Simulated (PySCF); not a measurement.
Two species compared at the same levels of theory.

First species: C4H8F2O2.
SMILES with atom numbers: `[CH3:1][O:2][CH:3]([O:4][CH3:5])[CH:6]([F:7])[F:8]` (hydrogens: H9, H10, H11 on C1; H12 on C3; H13, H14, H15 on C5; H16 on C6)

Second species: C6H11PSi.
SMILES: `C#CP(C=C)[SiH](C)C`

Levels: PBE0/pcSseg-1 for dipole moment, HOMO energy, LUMO energy and HOMO–LUMO gap; GFN2-xTB for rotational constant A and rotational constant C. Geometries: GFN2-xTB. Each structure is a single optimised conformer of the isolated species, non-relativistic unless stated. Electronic properties by PySCF.

The conformers computed, where there is a choice (atom-mapped SMILES and torsion angles):
- `[CH3:1][O:2][CH:3]([O:4][CH3:5])[CH:6]([F:7])[F:8]`: C1–O2–C3–O4 -61°, O2–C3–O4–C5 172°, O2–C3–C6–F7 -145°
- `[CH:1]#[C:2][P:3]([CH:4]=[CH2:5])[SiH:6]([CH3:7])[CH3:8]`: C2–P3–C4–C5 13°, C2–P3–Si6–C7 -70°

```tsv
property	column X	column Y
dipole moment	2.35 D	1.21 D
HOMO energy	-7.81 eV	-6.44 eV
LUMO energy	1.50 eV	-0.26 eV
HOMO–LUMO gap	9.31 eV	6.18 eV
rotational constant A	2.714 GHz	1.834 GHz
rotational constant C	1.234 GHz	0.781 GHz
```

Task: Which column belongs to which species?

Result: Column X is the first species and column Y the second. The first has 16 atoms and 66 electrons, the second 19 and 76.

Task: How does each property change from the first species to the second?

Result: dipole moment -1.14 D; HOMO energy +1.37 eV; LUMO energy -1.76 eV; HOMO–LUMO gap -3.13 eV; rotational constant A -0.880 GHz; rotational constant C -0.453 GHz.

On the first: The dipole equals about 7.8 × 10⁻³⁰ C·m (1 D = 3.33564 × 10⁻³⁰ C·m).

On the second: The dipole equals about 4.0 × 10⁻³⁰ C·m (1 D = 3.33564 × 10⁻³⁰ C·m). A dipole of 1.21 D is allowed in C1, and pure rotational transitions are dipole-allowed.

Timing: of two timed runs behind this (PBE0/pcSseg-1 NMR shielding; inputs of 16 to 19 atoms), the shorter needed 46 s of wall time and the longer 63 s, on one thread of Arm Neoverse N1. The hosts were shared, so the times are rough.
